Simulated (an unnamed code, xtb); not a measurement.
System: furan-3-ylsilane, C4H6OSi, net charge 0, singlet state. SMILES: o1cc([SiH3])cc1

Atoms: Si1, C2, C3, C4, O5, C6, H7, H8, H9, H10, H11, H12. Bonds: Si1-C2, Si1-H7, Si1-H8, Si1-H9, C2-C3, C2-C6, C3-C4, C3-H10, C4-O5, C4-H11, O5-C6, C6-H12.

Optimised bond lengths (Å) and angles (degrees) at several levels: GFN-FF with xtb; GFN1-xTB with xtb; GFN2-xTB with xtb; PBE/def2-TZVP with the unnamed code; r2SCAN/def2-TZVP with the unnamed code; B3LYP-D3(BJ)/def2-TZVP with the unnamed code; PBE0/def2-TZVP with the unnamed code.

| coordinate | GFN-FF | GFN1-xTB | GFN2-xTB | PBE/def2-TZVP | r2SCAN/def2-TZVP | B3LYP-D3(BJ)/def2-TZVP | PBE0/def2-TZVP |
|---|---|---|---|---|---|---|---|
| Si1-C2 | 1.857 | 1.862 | 1.869 | 1.861 | [?] | 1.853 | 1.851 |
| Si1-H7 | 1.468 | 1.452 | 1.463 | 1.495 | [?] | 1.481 | 1.486 |
| Si1-H8 | 1.468 | 1.452 | 1.466 | 1.496 | [?] | 1.482 | 1.487 |
| C2-C3 | 1.395 | 1.446 | 1.426 | 1.445 | [?] | 1.444 | 1.438 |
| C2-C6 | 1.375 | 1.380 | 1.365 | 1.371 | [?] | 1.362 | 1.360 |
| C3-C4 | 1.375 | 1.355 | 1.357 | 1.362 | [?] | 1.353 | 1.351 |
| C3-H10 | 1.077 | 1.078 | 1.071 | 1.086 | [?] | 1.077 | 1.079 |
| C4-O5 | 1.362 | 1.351 | 1.346 | 1.370 | [?] | 1.364 | 1.353 |
| C2-Si1-H7 | 110.6 | 108.8 | 108.5 | 108.8 | [?] | 108.7 | 108.7 |
| C2-Si1-H8 | 110.4 | 110.3 | 109.2 | 111.1 | [?] | 110.9 | 111.1 |
| H7-Si1-H8 | 108.5 | 109.5 | 110.3 | 109.0 | [?] | 109.2 | 109.1 |
| H8-Si1-H9 | 108.4 | 108.5 | 109.3 | 107.7 | [?] | 107.8 | 107.8 |
| Si1-C2-C3 | 127.2 | 128.2 | 127.4 | 129.4 | [?] | 129.1 | 129.7 |

Q: Some entries are withheld; supply them.

A: 
- Si1-C2, r2SCAN/def2-TZVP: 1.850
- Si1-H7, r2SCAN/def2-TZVP: 1.485
- Si1-H8, r2SCAN/def2-TZVP: 1.486
- C2-C3, r2SCAN/def2-TZVP: 1.441
- C2-C6, r2SCAN/def2-TZVP: 1.364
- C3-C4, r2SCAN/def2-TZVP: 1.354
- C3-H10, r2SCAN/def2-TZVP: 1.079
- C4-O5, r2SCAN/def2-TZVP: 1.363
- C2-Si1-H7, r2SCAN/def2-TZVP: 108.7
- C2-Si1-H8, r2SCAN/def2-TZVP: 111.0
- H7-Si1-H8, r2SCAN/def2-TZVP: 109.1
- H8-Si1-H9, r2SCAN/def2-TZVP: 107.7
- Si1-C2-C3, r2SCAN/def2-TZVP: 129.4
